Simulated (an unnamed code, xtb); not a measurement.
## C3H8OSeSi: which of two isomers lies lower

Structure X is `O[Si@H]([SeH])C1CC1`, a singlet and structure Y is `CO[Si@@H]1CC[Se]1`, a singlet. Both are isolated molecules in the gas phase, relaxed with PBE-D3(BJ)/def2-SVP, each in the lowest conformer that the search found.

X (Å):

```yaml
atoms:
  - { symbol: C, position_ang: [-0.4549, -1.6654, 0.5352] }
  - { symbol: C, position_ang: [0.8392, -1.6763, -0.2648] }
  - { symbol: C, position_ang: [-0.4423, -1.2655, -0.9312] }
  - { symbol: O, position_ang: [-2.3563, -0.4659, 2.2665] }
  - { symbol: Se, position_ang: [0.0421, 1.6720, 1.3509] }
  - { symbol: Si, position_ang: [-0.7123, -0.4390, 1.9119] }
  - { symbol: H, position_ang: [-2.6274, 0.1659, 2.9561] }
  - { symbol: H, position_ang: [0.1288, -0.7564, 3.1218] }
  - { symbol: H, position_ang: [-0.9374, 1.8005, 0.2402] }
  - { symbol: H, position_ang: [-0.8944, -2.6561, 0.7504] }
  - { symbol: H, position_ang: [1.5781, -0.8851, -0.0540] }
  - { symbol: H, position_ang: [1.2763, -2.6557, -0.5141] }
  - { symbol: H, position_ang: [-0.9130, -1.9576, -1.6465] }
  - { symbol: H, position_ang: [-0.5682, -0.2000, -1.1844] }
```

Y (Å):

```yaml
atoms:
  - { symbol: C, position_ang: [-2.1098, 0.6411, 1.4893] }
  - { symbol: C, position_ang: [0.8957, 0.0538, -0.4607] }
  - { symbol: C, position_ang: [0.5596, 0.4529, -1.9182] }
  - { symbol: O, position_ang: [-1.5935, -0.6473, 1.2025] }
  - { symbol: Se, position_ang: [-1.3425, -0.1883, -2.1669] }
  - { symbol: Si, position_ang: [-0.6456, -1.0120, -0.1302] }
  - { symbol: H, position_ang: [-1.3394, 1.2956, 1.9574] }
  - { symbol: H, position_ang: [-2.4876, 1.1507, 0.5740] }
  - { symbol: H, position_ang: [-2.9492, 0.5328, 2.2062] }
  - { symbol: H, position_ang: [-0.4621, -2.4940, -0.0065] }
  - { symbol: H, position_ang: [0.9024, 0.9376, 0.2108] }
  - { symbol: H, position_ang: [1.8779, -0.4501, -0.3527] }
  - { symbol: H, position_ang: [1.1892, -0.0700, -2.6621] }
  - { symbol: H, position_ang: [0.6018, 1.5409, -2.1173] }
```

Question: Which of the two would you expect CCSD(T)/def2-SVP + ΔMP2/def2-TZVPP electronic energies to favour?

Answer: Structure X; the calculation gives E(Y) − E(X) = +9.8 kJ/mol.

How the difference moves with the method:

| level | geometry | E(Y) − E(X) (kJ/mol) | departure from the last row (kJ/mol) | job, with rough time for the two |
| --- | --- | --- | --- | --- |
| GFN2-xTB | GFN2-xTB | −8.0 | −17.8 | optimisation |
| HF/STO-3G | GFN2-xTB | −105.2 | −114.9 | single point, 1.3 s |
| r2SCAN-D4/def2-SVP | GFN2-xTB | +10.5 | +0.7 | single point, 6.6 s |
| PBE-D3(BJ)/def2-SVP | PBE-D3(BJ)/def2-SVP | +5.0 | −4.7 | optimisation, 88 s |
| HF/def2-SVP | PBE-D3(BJ)/def2-SVP | +14.6 | +4.8 | part of the CCSD(T) run |
| MP2/def2-SVP | PBE-D3(BJ)/def2-SVP | +24.1 | +14.3 | part of the CCSD(T) run |
| CCSD(T)/def2-SVP | PBE-D3(BJ)/def2-SVP | +17.0 | +7.3 | single point |
| CCSD(T)/def2-SVP + ΔMP2/def2-TZVPP | PBE-D3(BJ)/def2-SVP | +9.8 |  | single point, 2.5 min |

As drawn, Y has 1 C–O, 1 C–Se, 2 C–H in place of 2 C–C, 1 O–H, 1 Se–H. Structure X has a 3-membered ring, Y a 4-membered ring.

GFN2-xTB, HF/STO-3G put the two in the other order. The largest departure from CCSD(T)/def2-SVP + ΔMP2/def2-TZVPP is that of HF/STO-3G, 114.9 kJ/mol. The last row adds to CCSD(T) the change of the MP2 difference between the two basis sets, here −7.3 kJ/mol.

With thermal terms from frequencies at re-optimised GFN2-xTB minima (ideal gas, soft modes damped towards free rotors, one conformer each, 298.15 K, 1 atm): the zero-point term adds +11.0 kJ/mol; ΔH is +19.5 and ΔG +21.4 kJ/mol.

The correlated steps freeze 18 core orbitals; the filled d shell of Se is correlated, in a basis made for valence electrons. Run with the unnamed code, xtb 6.7.1; the last row on 2 threads of Intel(R) Xeon(R) Processor @ 2.70GHz on a shared host.
